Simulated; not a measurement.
Reactions of ClFGeH5NSi, SMILES `F[SiH](Cl)[NH][GeH3]`.

Gas-phase electronic energies from the program, PBE0-D4/def2-TZVP geometries. CCSD(T)/CBS adds triple-zeta CCSD(T) − MP2 to the extrapolated MP2 energy (def2 sets, frozen cores). This one scheme is used for every species. DFT in def2-TZVPP. B3LYP here is the variant with VWN-RPA as its local correlation; programs differ in this. For Ge outer-core shells are correlated without core-valence functions, which leaves a few kJ/mol of doubt a bond. Scalar relativity is left out up to krypton. One conformer a species, not always the lowest.

```
                                                                                     reaction  CCSD(T)/CBS(def2) (kJ/mol)
                                 `F[SiH](Cl)[NH][GeH3]` + NH₃ → `N[SiH](F)Cl` + `[NH2][GeH3]`                           ?
                          `F[SiH](Cl)[NH][GeH3]` + `C#CCC` → `C#C[SiH](F)Cl` + `CC[NH][GeH3]`                         102
`F[SiH](Cl)[NH][GeH3]` + `[SiH3][SiH2][GeH3]` → `F[SiH](Cl)[GeH3]` + `[SiH3][SiH2][NH][GeH3]`                          54
                      `F[SiH](Cl)[NH][GeH3]` + `OC1=CB1` → `O[SiH](F)[NH][GeH3]` + `ClC1=CB1`                           1
    `F[SiH](Cl)[NH][GeH3]` + `O[SiH](F)C[SiH3]` → `F[SiH](Cl)C[SiH3]` + `O[SiH](F)[NH][GeH3]`                          -2
                                `F[SiH](Cl)[NH][GeH3]` + HCl → `F[SiH](Cl)Cl` + `[NH2][GeH3]`                           ?
```

(1) Fill in the missing values. (Estimate.)

Largest T1 diagnostic: 0.013, for `[SiH3][SiH2][GeH3]`.

Results:

(1) Computed: `F[SiH](Cl)[NH][GeH3]` + NH₃ → `N[SiH](F)Cl` + `[NH2][GeH3]`: +17.0 kJ/mol; `F[SiH](Cl)[NH][GeH3]` + HCl → `F[SiH](Cl)Cl` + `[NH2][GeH3]`: -10.6 kJ/mol.

Wall-clock times of runs on species here (2 to 13 atoms): PBE0-D4/def2-TZVPP single point (17 runs), 0.2 to 13 s each on 2 to 4 threads; PBE0-D4/def2-TZVP vibrational analysis (14 runs), 1.5 s to 2.3 min each on 2 to 4 threads, plus one NVIDIA H100 GPU for 2 of the runs. They ran on various AMD EPYC and Arm Neoverse processors (where recorded). Some hosts and some GPUs were shared, so the times are rough. The program was a development build.
